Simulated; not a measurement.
HfCp2MeH (C₁₁H₁₄Hf) was relaxed with PBE-D4 (def2-SVP) in these states: charge +1 doublet, neutral singlet. The geometries follow in no particular order.

In the def2 sets Hf takes a core potential; there is no spin–orbit coupling.

A:

Cartesian coordinates in Å:
```
Hf -0.055 -0.378 0.064
C 1.397 -0.658 -1.991
C 2.124 -1.252 -0.919
C 2.487 -0.214 -0.006
C 1.990 1.017 -0.517
C 1.298 0.744 -1.735
H 0.984 -1.183 -2.860
H 2.363 -2.315 -0.808
H 3.040 -0.351 0.931
H 2.111 2.004 -0.053
H 0.803 1.483 -2.378
C -2.011 -0.056 1.689
C -2.055 1.027 0.767
C -0.875 1.808 0.951
C -0.113 1.210 2.006
C -0.818 0.058 2.461
H -2.754 -0.860 1.774
H -2.846 1.215 0.032
H -0.620 2.727 0.408
H 0.840 1.579 2.405
H -0.500 -0.622 3.259
C -1.576 -1.144 -1.420
H -2.542 -1.408 -0.939
H -1.179 -2.067 -1.901
H -1.807 -0.433 -2.246
H 0.313 -1.930 1.025
```

B:

```xyz
26

Hf    0.201   -0.246    0.092
C    -1.385   -2.176   -0.071
C    -0.862   -1.984   -1.386
C    -1.328   -0.717   -1.853
C    -2.145   -0.126   -0.824
C    -2.174   -1.021    0.277
H    -1.246   -3.070    0.553
H    -0.255   -2.698   -1.955
H    -1.134   -0.290   -2.846
H    -2.685    0.826   -0.900
H    -2.737   -0.876    1.210
C     2.022    1.434    0.555
C     0.827    1.963    1.148
C    -0.104    2.221    0.107
C     0.525    1.879   -1.141
C     1.833    1.382   -0.864
H     2.943    1.165    1.089
H     0.670    2.150    2.219
H    -1.098    2.671    0.228
H     0.092    2.027   -2.138
H     2.582    1.075   -1.602
C     0.999   -0.970    2.134
H     1.683   -0.661    2.937
H     1.385   -1.806    1.493
H    -0.075   -1.033    2.437
H     1.463   -1.121   -0.899
```

Q: Judge from the bond lengths which geometry belongs to which state (an estimate).

A: A is the neutral singlet (Hf1–C16 2.553 Å, Hf1–C22 2.259 Å, Hf1–C12 2.564 Å); B is the charge +1 doublet (Hf1–C16 2.496 Å, Hf1–C22 2.308 Å, Hf1–C12 2.521 Å).

Of two timed runs behind this (PBE-D4/def2-SVP relaxation; inputs of 26 atoms), the shorter took 14 s of wall time and the longer 48 s, on one NVIDIA H100 GPU, with 2 threads of AMD EPYC 7R13. Launch command: `dft run in.yaml --threads 2 --pin off --events-out ev --progress --plain --max-ram 22528MiB --backend cuda --devices 0, --max-vram 18GiB`. The hosts and some GPUs were shared, so the times are rough. The program was a development build.
